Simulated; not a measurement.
Program: an electronic-structure code. Geometries: PBE0-D4/def2-TZVP. ΔE: electronic, gas phase. CCSD(T)/CBS adds triple-zeta CCSD(T) − MP2 to the extrapolated MP2 energy (def2 sets, frozen cores). This one scheme is used for every species. DFT in def2-TZVPP. HSE06 is defined as in plane-wave codes. Elements past krypton have def2 core potentials. For Sb outer-core shells are correlated without core-valence functions, which leaves a few kJ/mol of doubt a bond. One conformer a species, not always the lowest.

Reaction (substitution at a C–N bond): `C#CN=C=C` + `[OH][SbH2]` → `C#C[O][SbH2]` + `C=C=N`

(1) Is it downhill or uphill in electronic energy at CCSD(T)/CBS, and by how much? (Best estimate.)

(2) What do these levels give: ωB97M-V, r2SCANh, HSE06, SCS-MP2/def2-TZVPP, MP2/def2-QZVPP, SCS-MP2/def2-QZVPP? (Estimate.)

(3) What do rigid-rotor, harmonic-oscillator terms from PBE0-D4/def2-TZVP frequencies (298.15 K, 1 bar) make of the CCSD(T)/CBS value? (An estimate is asked.)

Largest T1 diagnostic among the species: 0.015.

Answers

(1) Computed: Uphill: ΔE = +9.4 kJ/mol.

(2) The calculation gave: ωB97M-V 1.6, r2SCANh 9.7, HSE06 10.2, SCS-MP2/def2-TZVPP 8.5, MP2/def2-QZVPP 13.5, SCS-MP2/def2-QZVPP 10.8 kJ/mol.

(3) Computed: ΔZPE = -0.1 kJ/mol, ΔH = +9.2 kJ/mol, ΔS = -2 J/(mol·K), ΔG = +9.9 kJ/mol.

From PBE to PBE0 (25 % exact exchange), in def2-TZVPP and without D4, ΔE moves by −3.2 kJ/mol. In def2-TZVPP, CCSD(T) changes the Hartree–Fock value by +9.3 kJ/mol (the triples alone add +2.1 kJ/mol) and MP2 changes it by +14.7 kJ/mol. Leaving LDA and LC-ωPBE aside and taking each functional with its dispersion term where it has one, the values, not all of them listed here, spread over 10.2 kJ/mol, from ωB97X-V to PBE-D4.

Wall times of runs on species here (5 to 8 atoms): PBE0-D4/def2-TZVPP single point (4 runs), 0.6 to 2 s each on 2 to 4 threads; wB97X-V/def2-TZVPP single point (4 runs), 1.6 to 5.5 s each on 2 to 4 threads; PBE0-D4/def2-TZVP relaxation (4 runs), 7.5 to 32 s each on 2 to 4 threads; CCSD(T)/def2-QZVPP single point, 54 s on 4 threads. They ran on various AMD EPYC, Arm Neoverse and Intel Xeon processors. The hosts were shared, so the times are rough. The program was a development build.
